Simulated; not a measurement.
## Molecular dynamics of Ge2H6

input.yaml

```yaml
crystal:
  periodic: [false, false, false]
  atoms:
    - { symbol: Ge, position_ang: [0.001482, 0.000272, -0.027756] }
    - { symbol: Ge, position_ang: [-0.00106, -0.000289, 2.428661] }
    - { symbol: H, position_ang: [-1.422386, -0.227911, 2.960575] }
    - { symbol: H, position_ang: [0.907921, -1.117259, 2.958482] }
    - { symbol: H, position_ang: [0.513418, 1.344893, 2.958142] }
    - { symbol: H, position_ang: [1.426619, 0.202676, -0.559716] }
    - { symbol: H, position_ang: [-0.887572, 1.133187, -0.557508] }
    - { symbol: H, position_ang: [-0.536722, -1.335569, -0.55728] }
basis:
  gaussian: { orbitals: def2-SVP }
hamiltonian:
  xc: hf
md:
  timestep: 4.0
  n_steps: 40
  ensemble: nvt_langevin
  temperature: 3000.0
  initial_velocities: maxwell_boltzmann
  seed: 637649
  friction: 0.005
```

Launched with:

```bash
$ dft run input.yaml --threads 1 --pin off --max-ram 2048MiB --backend cpu --events-out ev --progress --plain --runs-dir out
```

It starts from a relaxed structure.

Output, in part (step lines, the closing report, with atoms numbered from 0):

```
md step     0: t =     0.00 fs  T =  2625.0 K  F+E_penalty+E_count = -113027.66006730 eV  E_kin = 2.714460 eV  (26 SCF iters)
md step     1: t =     4.00 fs  T =  3364.3 K  F+E_penalty+E_count = -113024.04704742 eV  E_kin = 3.478908 eV  (24 SCF iters)
md step     2: t =     8.00 fs  T = 11584.9 K  F+E_penalty+E_count = -113022.14697982 eV  E_kin = 11.979739 eV  (34 SCF iters)
md step     3: t =    12.00 fs  T =  9159.3 K  F+E_penalty+E_count = -113018.35041965 eV  E_kin = 9.471467 eV  (30 SCF iters)
md step     4: t =    16.00 fs  T = 10340.8 K  F+E_penalty+E_count = -113015.12846375 eV  E_kin = 10.693241 eV  (48 SCF iters)
md step     5: t =    20.00 fs  T =  7657.6 K  F+E_penalty+E_count = -113012.57031699 eV  E_kin = 7.918571 eV  (55 SCF iters)
md step     6: t =    24.00 fs  T =  7473.1 K  F+E_penalty+E_count = -113012.91593343 eV  E_kin = 7.727826 eV  (39 SCF iters)
md step     7: t =    28.00 fs  T = 10342.2 K  F+E_penalty+E_count = -113008.86263234 eV  E_kin = 10.694622 eV  (42 SCF iters)
md step     8: t =    32.00 fs  T = 33202.6 K  F+E_penalty+E_count = -113007.71808021 eV  E_kin = 34.334173 eV  (60 SCF iters)
md step     9: t =    36.00 fs  T = 31143.9 K  F+E_penalty+E_count = -113007.49311500 eV  E_kin = 32.205329 eV  (52 SCF iters)
md step    10: t =    40.00 fs  T = 31982.7 K  F+E_penalty+E_count = -113004.79918052 eV  E_kin = 33.072683 eV  (53 SCF iters)
md step    11: t =    44.00 fs  T = 39999.0 K  F+E_penalty+E_count = -113002.66070264 eV  E_kin = 41.362210 eV  (459 SCF iters)
md step    12: t =    48.00 fs  T = 37251.0 K  F+E_penalty+E_count = -113001.90271146 eV  E_kin = 38.520505 eV  (68 SCF iters)
md step    13: t =    52.00 fs  T = 36723.1 K  F+E_penalty+E_count = -113000.30886366 eV  E_kin = 37.974660 eV  (92 SCF iters)
md step    14: t =    56.00 fs  T = 41160.2 K  F+E_penalty+E_count = -112999.16194889 eV  E_kin = 42.562893 eV  (89 SCF iters)
md step    15: t =    60.00 fs  T = 38522.4 K  F+E_penalty+E_count = -112999.28421676 eV  E_kin = 39.835262 eV  (58 SCF iters)
md step    16: t =    64.00 fs  T = 38693.4 K  F+E_penalty+E_count = -113001.33952291 eV  E_kin = 40.012095 eV  (55 SCF iters)
md step    17: t =    68.00 fs  T = 124246.9 K  F+E_penalty+E_count = -112984.67682159 eV  E_kin = 128.481205 eV  (60 SCF iters)
md step    18: t =    72.00 fs  T = 430345.1 K  F+E_penalty+E_count = -112995.10775107 eV  E_kin = 445.011221 eV  (326 SCF iters)
md step    19: t =    76.00 fs  T = 411996.2 K  F+E_penalty+E_count = -112994.90244698 eV  E_kin = 426.037070 eV  (161 SCF iters)
md step    20: t =    80.00 fs  T = 399604.9 K  F+E_penalty+E_count = -112994.61910366 eV  E_kin = 413.223436 eV  (117 SCF iters)
md step    21: t =    84.00 fs  T = 383066.2 K  F+E_penalty+E_count = -112994.16706050 eV  E_kin = 396.121119 eV  (84 SCF iters)
md step    22: t =    88.00 fs  T = 366344.0 K  F+E_penalty+E_count = -112993.69822748 eV  E_kin = 378.828999 eV  (86 SCF iters)
md step    23: t =    92.00 fs  T = 346925.2 K  F+E_penalty+E_count = -112993.70045637 eV  E_kin = 358.748425 eV  (88 SCF iters)
md step    24: t =    96.00 fs  T = 333241.6 K  F+E_penalty+E_count = -112994.01157155 eV  E_kin = 344.598468 eV  (81 SCF iters)
md step    25: t =   100.00 fs  T = 317351.2 K  F+E_penalty+E_count = -112993.77260066 eV  E_kin = 328.166539 eV  (80 SCF iters)
md step    26: t =   104.00 fs  T = 306550.5 K  F+E_penalty+E_count = -112993.17026273 eV  E_kin = 316.997734 eV  (80 SCF iters)
md step    27: t =   108.00 fs  T = 295427.9 K  F+E_penalty+E_count = -112992.77290398 eV  E_kin = 305.496102 eV  (88 SCF iters)
md step    28: t =   112.00 fs  T = 280548.7 K  F+E_penalty+E_count = -112993.15902358 eV  E_kin = 290.109799 eV  (95 SCF iters)
md step    29: t =   116.00 fs  T = 269567.8 K  F+E_penalty+E_count = -112993.08799021 eV  E_kin = 278.754716 eV  (81 SCF iters)
md step    30: t =   120.00 fs  T = 260293.5 K  F+E_penalty+E_count = -112992.77022205 eV  E_kin = 269.164311 eV  (84 SCF iters)
md step    31: t =   124.00 fs  T = 249534.9 K  F+E_penalty+E_count = -112992.24919191 eV  E_kin = 258.039049 eV  (72 SCF iters)
md step    32: t =   128.00 fs  T = 237359.8 K  F+E_penalty+E_count = -112992.70708118 eV  E_kin = 245.448997 eV  (73 SCF iters)
md step    33: t =   132.00 fs  T = 228862.7 K  F+E_penalty+E_count = -112992.44484543 eV  E_kin = 236.662322 eV  (82 SCF iters)
md step    34: t =   136.00 fs  T = 220432.2 K  F+E_penalty+E_count = -112992.35960092 eV  E_kin = 227.944531 eV  (106 SCF iters)
md step    35: t =   140.00 fs  T = 211925.0 K  F+E_penalty+E_count = -112992.01853313 eV  E_kin = 219.147446 eV  (113 SCF iters)
md step    36: t =   144.00 fs  T = 203492.5 K  F+E_penalty+E_count = -112992.43244748 eV  E_kin = 210.427513 eV  (95 SCF iters)
md step    37: t =   148.00 fs  T = 195116.3 K  F+E_penalty+E_count = -112992.28689249 eV  E_kin = 201.765901 eV  (101 SCF iters)
md step    38: t =   152.00 fs  T = 189445.9 K  F+E_penalty+E_count = -112992.27656757 eV  E_kin = 195.902175 eV  (87 SCF iters)
md step    39: t =   156.00 fs  T = 185917.8 K  F+E_penalty+E_count = -112991.66840515 eV  E_kin = 192.253892 eV  (83 SCF iters)
md step    40: t =   160.00 fs  T = 178075.2 K  F+E_penalty+E_count = -112992.23085288 eV  E_kin = 184.144048 eV  (771 SCF iters)
Total energy: -112992.23085288 eV, -4152.3878949586 hartree
Atom 0 at     0.702425     0.406709     1.638165 Å, force    -0.592055     0.523423     1.213933 eV/Å
Atom 1 at    -0.810691     1.595661     4.485906 Å, force     3.156418     0.719651    -0.273405 eV/Å
Atom 2 at   -20.268056    16.412422    11.461528 Å, force     0.004691    -0.003305    -0.001995 eV/Å
Atom 3 at    64.445453  -146.417365  -130.854846 Å, force    -0.000075     0.000133     0.000070 eV/Å
Atom 4 at    29.955326     9.691339    16.147752 Å, force    -0.001361    -0.001656    -0.004017 eV/Å
Atom 5 at    34.931459    -3.192912   -17.772551 Å, force    -0.001559     0.001424     0.003972 eV/Å
Atom 6 at   -34.638305    19.954802   -63.784307 Å, force     0.000188    -0.000170     0.000326 eV/Å
Atom 7 at     0.922429     2.399138     5.060477 Å, force    -2.566249    -1.239500    -0.938884 eV/Å
Dipole moment:    -9.941076    13.434128    26.335236 e Å
```

All steps were run. The temperature shot up to 430000 K, far beyond the bath's, so the integration failed: the time step of 4 fs is too long for the fastest motions that this run met, and the later frames carry no physical meaning.

Parted: Ge1–Ge2 2.46 → 3.44 Å, Ge1–H6 1.53 → 39.51 Å, Ge1–H7 1.53 → 76.88 Å, Ge1–H8 1.53 → 3.97 Å, Ge2–H3 1.53 → 25.43 Å, Ge2–H4 1.53 → 210.91 Å. It ends as Ge + Ge + H + H + H + H + H + H. Pairs count as bonded within 1.25 times the sum of covalent radii (0.12 Å more for H–H).

Last frame:

```xyz
8
Properties=species:S:1:pos:R:3
Ge 0.702 0.407 1.638
Ge -0.811 1.596 4.486
H -20.268 16.412 11.461
H 64.445 -146.417 -130.855
H 29.955 9.691 16.148
H 34.931 -3.193 -17.773
H -34.638 19.955 -63.784
H 0.922 2.399 5.061
```

The run took 79 s on 1 thread of Intel(R) Xeon(R) 6975P-C (Granite Rapids), with other jobs on the host, peak memory 0.26 GiB.
